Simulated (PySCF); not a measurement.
Compound: C3H4GeO.
Atom-mapped SMILES: `[CH:1]#[C:2][GeH2:3][CH:4]=[O:5]` (hydrogens: H6 on C1; H7, H8 on Ge3; H9 on C4)

Geometry (PBE0-D3(BJ)/def2-SVP, Å), atoms numbered from 1 in this order:
```
atom  x, y, z in Å
C1     2.4843   -0.4424    0.1639
C2     1.3956    0.0649   -0.0291
Ge3   -0.3473    0.7748   -0.2884
C4    -1.6812   -0.6351    0.2136
O5    -2.8372   -0.5297   -0.0891
H6     3.4519   -0.8820    0.3312
H7    -0.5438    1.9928    0.6266
H8    -0.5546    1.1637   -1.7570
H9    -1.3097   -1.5239    0.7945
```

Jobs on this species (9 atoms, 62 electrons) with PySCF (density fitting). Hardware of each: one thread of an Arm Neoverse V1, no GPU (shared host). Times come from a shared host and carry two figures at best. Peak memory is the resident size of the whole Python process, interpreter and libraries included.

```json
{"level and settings": "delta-SCF UKS SCAN, pcX-2 on the ionised atom, pcseg-1 elsewhere, spin-free X2C", "work": "ΔSCF core ionisation, 4 holes", "basis functions": "134", "SCF cycles": "?", "wall time": "?", "peak memory": "?"}
{"level and settings": "delta-SCF UKS B3LYP, pcX-2 on the ionised atom, pcseg-1 elsewhere, spin-free X2C", "work": "ΔSCF core ionisation, 4 holes", "basis functions": "134", "SCF cycles": "?", "wall time": "?", "peak memory": "?"}
{"level and settings": "PBE0-D3(BJ)/def2-SVP, grid level 1", "work": "geometry optimisation from a GFN2-xTB start shaken at random", "basis functions": "108", "SCF cycles": "159", "wall time": "94 s", "peak memory": "0.43 GiB"}
{"level and settings": "delta-SCF UKS PBE0, pcX-2 on the ionised atom, pcseg-1 elsewhere, spin-free X2C", "work": "ΔSCF core ionisation, 4 holes", "basis functions": "134", "SCF cycles": "72", "wall time": "25 s", "peak memory": "0.50 GiB"}
{"level and settings": "delta-SCF UKS PBE, pcX-2 on the ionised atom, pcseg-1 elsewhere, spin-free X2C", "work": "ΔSCF core ionisation, 4 holes", "basis functions": "134", "SCF cycles": "91", "wall time": "13 s", "peak memory": "0.50 GiB"}
{"level and settings": "delta-SCF UKS SCAN, def2-TZVP on the ionised atom, pcseg-1 elsewhere, spin-free X2C", "work": "ΔSCF core ionisation, 4 holes", "basis functions": "120", "SCF cycles": "83", "wall time": "17 s", "peak memory": "0.50 GiB"}
{"level and settings": "delta-SCF UKS SCAN, pcX-1 on the ionised atom, pcseg-1 elsewhere, spin-free X2C", "work": "ΔSCF core ionisation, 4 holes", "basis functions": "113", "SCF cycles": "83", "wall time": "15 s", "peak memory": "0.50 GiB"}
{"level and settings": "delta-SCF UKS SCAN, pcX-2 on the ionised atom, pcseg-1 elsewhere, non-relativistic", "work": "ΔSCF core ionisation, 4 holes", "basis functions": "134", "SCF cycles": "85", "wall time": "18 s", "peak memory": "0.50 GiB"}
```

Fill in the missing figures.

- delta-SCF UKS SCAN, pcX-2 on the ionised atom, pcseg-1 elsewhere, spin-free X2C; ΔSCF core ionisation, 4 holes: 19 s, 0.43 GiB, 82 SCF cycles
- delta-SCF UKS B3LYP, pcX-2 on the ionised atom, pcseg-1 elsewhere, spin-free X2C; ΔSCF core ionisation, 4 holes: 26 s, 0.51 GiB, 73 SCF cycles

What do all jobs in the table cost together?

About 3.8 min; the longest takes about 41 % of that, and about 7.2 times as long as the shortest.
